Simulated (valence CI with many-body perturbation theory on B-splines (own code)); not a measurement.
**E1 line list for Bk LXXXIII**

Computed by valence CI with perturbative core correlation (CI+MBPT): five valence electrons over a frozen Dirac-Fock core [Ne], a basis of 9 s, 9 p, 8 d, 6 f, 3 g, 1 h functions for each j, with the one-electron correlation potential Σ1, the two-electron term Σ2, the three-electron term Σ3, Breit, model QED; selected CI, second order for the rest (own B-spline code, finite nucleus).

The last digits are not significant, and no measured levels were compared; by estimate large intervals hold to a few tenths of a per cent, small ones and those within an open d or f shell to about a per cent. Among the levels kept, up to 620 cm⁻¹ of a level comes from second order outside the variational space, and about a tenth of that is noise between levels of different J, which matters for small intervals.

Lines 201 to 221 of 221 in falling wavelength, among levels below 176.00 Ry, chosen from the strongest by gf and those to the six lowest levels. Wavelengths and rates use the calculated energies. Electric multipoles are in the length gauge, E1 and E2 with the static RPA response of the core. Weak lines are less certain than strong ones. Lines between different terms over intervals too small for the method are left out, as are lines whose strength nearly cancels. The highest levels of a list are the least certain.

Levels are named by their leading jj configuration (3d3/2^4 stands for four electrons in 3d with j = 3/2), which in mixed levels can hold well under half, so a name can repeat and another be missing. Letters in brackets count levels of one name in rising energy.

| λ vac (nm) | Upper | Lower | A (s⁻¹) | S (a.u.) |
| --- | --- | --- | --- | --- |
| 0.7084 | (3s^2 3p1/2 3p3/2 3d3/2) J=3/2 [c] | (3s^2 3p1/2^2 3p3/2) J=3/2 | 7.98e+13 | 5.60e-02 |
| 0.7074 | (3s^2 3p1/2 3d3/2 3d5/2) J=3/2 [b] | (3s^2 3p1/2^2 3d5/2) J=5/2 | 6.27e+13 | 4.38e-02 |
| 0.7055 | (3s^2 3p1/2 3d3/2^2) J=3/2 | (3s^2 3p1/2^2 3d3/2) J=3/2 | 7.90e+13 | 5.48e-02 |
| 0.6460 | (3s 3p1/2^2 3p3/2 3d5/2) J=5/2 | (3s^2 3p1/2^2 3d3/2) J=3/2 | 2.95e+08 | 2.36e-07 |
| 0.6408 | (3s 3p1/2^2 3p3/2 3d5/2) J=3/2 [a] | (3s^2 3p1/2^2 3d3/2) J=3/2 | 3.24e+11 | 1.68e-04 |
| 0.6315 | (3s^2 3p1/2 3d3/2 3d5/2) J=5/2 [a] | (3s^2 3p1/2^2 3d3/2) J=3/2 | 1.37e+08 | 1.02e-07 |
| 0.6310 | (3s^2 3p1/2 3p3/2 3d5/2) J=3/2 [a] | (3s^2 3p1/2^2 3p3/2) J=3/2 | 1.41e+11 | 6.97e-05 |
| 0.6305 | (3s 3p1/2^2 3p3/2 3d5/2) J=1/2 | (3s^2 3p1/2^2 3d3/2) J=3/2 | 3.36e+10 | 8.32e-06 |
| 0.6295 | (3s^2 3p1/2 3p3/2 3d5/2) J=5/2 [a] | (3s^2 3p1/2^2 3p3/2) J=3/2 | 2.96e+10 | 2.19e-05 |
| 0.6291 | (3s 3p1/2^2 3p3/2 3d5/2) J=3/2 [b] | (3s^2 3p1/2^2 3d3/2) J=3/2 | 1.78e+10 | 8.76e-06 |
| 0.6275 | (3s^2 3p1/2 3d3/2 3d5/2) J=5/2 [b] | (3s^2 3p1/2^2 3d3/2) J=3/2 | 2.32e+09 | 1.69e-06 |
| 0.6258 | (3s^2 3p1/2 3d3/2 3d5/2) J=3/2 [a] | (3s^2 3p1/2^2 3d3/2) J=3/2 | 8.43e+10 | 4.08e-05 |
| 0.6242 | (3s^2 3p1/2 3d3/2 3d5/2) J=1/2 | (3s^2 3p1/2^2 3d3/2) J=3/2 | 1.07e+09 | 2.58e-07 |
| 0.6225 | (3s^2 3p1/2 3p3/2 3d5/2) J=5/2 [b] | (3s^2 3p1/2^2 3p3/2) J=3/2 | 5.68e+09 | 4.05e-06 |
| 0.6169 | (3s^2 3p1/2 3p3/2 3d5/2) J=3/2 [b] | (3s^2 3p1/2^2 3p3/2) J=3/2 | 1.07e+11 | 4.96e-05 |
| 0.6157 | (3s^2 3p1/2 3p3/2 3d5/2) J=1/2 | (3s^2 3p1/2^2 3p3/2) J=3/2 | 2.38e+11 | 5.48e-05 |
| 0.6069 | (3s^2 3p1/2 3d3/2 3d5/2) J=5/2 [c] | (3s^2 3p1/2^2 3d3/2) J=3/2 | 5.26e+09 | 3.48e-06 |
| 0.6031 | (3s^2 3p1/2 3d3/2 3d5/2) J=3/2 [b] | (3s^2 3p1/2^2 3d3/2) J=3/2 | 3.77e+10 | 1.63e-05 |
| 0.5446 | (3s 3p1/2^2 3d3/2^2) J=3/2 | (3s^2 3p1/2^2 3p3/2) J=3/2 | 1.83e+06 | 5.85e-10 |
| 0.5411 | (3s 3p1/2^2 3d3/2^2) J=5/2 | (3s^2 3p1/2^2 3p3/2) J=3/2 | 2.53e+10 | 1.19e-05 |
| 0.5338 | (3s 3p1/2^2 3d3/2^2) J=1/2 | (3s^2 3p1/2^2 3p3/2) J=3/2 | 2.56e+06 | 3.84e-10 |

Timing: the calculation behind this took 2.4 min of wall time on one thread of Arm Neoverse V2. The host was shared, so the time is rough.
